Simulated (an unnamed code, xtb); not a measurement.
Isomers of C3H6GeO2 in order of energy

4 gas-phase structures of C3H6GeO2, from a drawn sample of its isomers (lower ones may exist). Each was relaxed with GFN2-xTB; where two conformers were screened, the lower at r2SCAN-D4/def2-SVP is listed:

A. `C=[CH][GeH2][C](=O)O`, a singlet
B. `O=C[C@@H]1C[O][GeH2]1`, a singlet
C. `C[C](=O)[GeH2][CH]=O`, a singlet
D. `O=C[CH]([GeH3])C=O`, a singlet

Task: Estimate their order in r2SCAN-D4/def2-SVP energy at these geometries, lowest first.

Result: Calculated order at r2SCAN-D4/def2-SVP: A (0.0), B (6.9), D (8.6), C (13.1) kcal/mol.

Energies above the lowest of each column, in kcal/mol; the last columns are at B3LYP-D3(BJ)/def2-SVP geometries (a dash: not run or not comparable):

```json
{"structure": "A", "GFN2-xTB": "7.4", "HF/STO-3G": "12.4", "r2SCAN-D4/def2-SVP": "0.0", "B3LYP-D3(BJ)/def2-SVP": "0.0", "CCSD(T)/def2-SVP + ΔMP2/def2-TZVPP": "0.0"}
{"structure": "B", "GFN2-xTB": "0.0", "HF/STO-3G": "0.0", "r2SCAN-D4/def2-SVP": "6.9", "B3LYP-D3(BJ)/def2-SVP": "7.9", "CCSD(T)/def2-SVP + ΔMP2/def2-TZVPP": "6.7"}
{"structure": "D", "GFN2-xTB": "10.6", "HF/STO-3G": "16.7", "r2SCAN-D4/def2-SVP": "8.6", "B3LYP-D3(BJ)/def2-SVP": "7.8", "CCSD(T)/def2-SVP + ΔMP2/def2-TZVPP": "11.0"}
{"structure": "C", "GFN2-xTB": "20.7", "HF/STO-3G": "13.7", "r2SCAN-D4/def2-SVP": "13.1", "B3LYP-D3(BJ)/def2-SVP": "12.4", "CCSD(T)/def2-SVP + ΔMP2/def2-TZVPP": "–"}
```

CCSD(T)/def2-SVP + ΔMP2/def2-TZVPP puts A lowest of those it was run on; GFN2-xTB picks B, HF/STO-3G picks B. Flexible structures stand in one conformer each, not always the lowest. Frequencies (GFN2-xTB) were run for A, B, D alone. The ΔMP2 step shifts differences by up to 5.6 kcal/mol, which makes them less sure. ΔMP2 is the change of the MP2 energy from the smaller to the larger basis.

Over these structures GFN2-xTB departs from r2SCAN-D4/def2-SVP by 5.0 kcal/mol on average once a common shift is removed. The r2SCAN-D4/def2-SVP energy: about 1.8 s on a shared host (unnamed code).

Hardware for the timed runs behind this: 4 threads of Arm Neoverse V1. The machines were shared, and the unnamed code was a development build.
